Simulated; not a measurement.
Reaction (redistribution): `[OH][GaH][GaH2]` + `CO[AsH2]` → `[GaH2][AsH2]` + `C[O][GaH][OH]`

Program: an electronic-structure code. Geometries: PBE0-D4/def2-TZVP. ΔE: electronic, gas phase. CCSD(T)/CBS is the MP2 limit (def2-TZVPP, def2-QZVPP) plus CCSD(T) − MP2 in def2-TZVPP, frozen cores. DFT in def2-TZVPP. For As, Ga outer-core shells are correlated without core-valence functions, which leaves a few kJ/mol of doubt a bond. Scalar relativity is left out up to krypton. Each species was taken in one conformer, which may not be the lowest.

```json
{"level": "r2SCAN0-D4", "ΔE (kJ/mol)": "-114.6"}
{"level": "PBE", "ΔE (kJ/mol)": "-98.3"}
{"level": "BHLYP", "ΔE (kJ/mol)": "-105.8"}
{"level": "MP2/def2-SVP", "ΔE (kJ/mol)": "-133.8"}
```

(1) What does CCSD(T)/CBS give? (An estimate is asked.)

Largest T1 diagnostic among the species: 0.015.

## Answers

(1) Computed: -110.6 kJ/mol. The listed levels differ from it by -4.0, 12.3, 4.8, -23.2 kJ/mol.

From PBE to PBE0 (25 % exact exchange), in def2-TZVPP and without D4, ΔE moves by −6.7 kJ/mol. At CCSD(T), def2-SVP lies −12.7 kJ/mol from the extrapolated value and def2-TZVPP −1.0 kJ/mol.

CCSD(T)/CBS has its own doubt, a few kJ/mol and more with outer-core shells, so smaller differences from it don't rank the levels.

Wall-clock times of runs on species here (6 to 9 atoms): PBE0-D4/def2-TZVPP single point (4 runs), 2 to 3 s each on 2 threads; PBE0-D4/def2-TZVP vibrational analysis (4 runs), 60 s to 2.4 min each on 2 threads, plus one NVIDIA H100 GPU for one of the runs. They ran on various AMD EPYC and Intel Xeon processors (where recorded). Some hosts and some GPUs were shared with other jobs. The program was a development build.
